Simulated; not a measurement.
Reactions of C$_{9}$H$_{21}$In, SMILES `C[CH](C)[In]([CH](C)C)[CH](C)C`.

Gas-phase electronic energies from the program, PBE0-D4/def2-TZVP geometries. CBS: MP2 limit from def2 TZ/QZ plus the TZ coupled-cluster correction, frozen cores. Elements past krypton have def2 core potentials. For Cd, In outer-core shells are correlated without core-valence functions, which leaves a few kJ/mol of doubt a bond. Each species was taken in one conformer, which may not be the lowest.

| reaction | CCSD(T)/CBS(def2) (kJ/mol) |
| --- | --- |
| `C[CH](C)[In]([CH](C)C)[CH](C)C` + `[OH][In]([Cl])[Cl]` → `CC(C)[O][In]([Cl])[Cl]` + `C[CH](C)[InH][CH](C)C` | ? |
| `C[CH](C)[In]([CH](C)C)[CH](C)C` + `[OH][InH][F]` → `CC(C)[O][InH][F]` + `C[CH](C)[InH][CH](C)C` | 34 |
| `C[CH](C)[In]([CH](C)C)[CH](C)C` + `OB(S)Cl` → `CC(C)OB(S)Cl` + `C[CH](C)[InH][CH](C)C` | 28 |
| `C[CH](C)[In]([CH](C)C)[CH](C)C` + `[OH][Cd][OH]` → `CC(C)[O][Cd][OH]` + `C[CH](C)[InH][CH](C)C` | 39 |

Fill in the missing values. (Estimate.)

Computed: `C[CH](C)[In]([CH](C)C)[CH](C)C` + `[OH][In]([Cl])[Cl]` → `CC(C)[O][In]([Cl])[Cl]` + `C[CH](C)[InH][CH](C)C`: +30.6 kJ/mol.

Largest T1 diagnostic: 0.017, for `[OH][InH][F]`.

Wall-clock times of runs on species here: PBE0-D4/def2-TZVP vibrational analysis (4 runs), 11 s to 2.1 min each. They ran on 2 to 4 threads of AMD EPYC 7R13 or AMD EPYC 9R45 (where recorded), plus one NVIDIA H100 GPU for one of the runs. Some shared hosts and GPUs; development build.
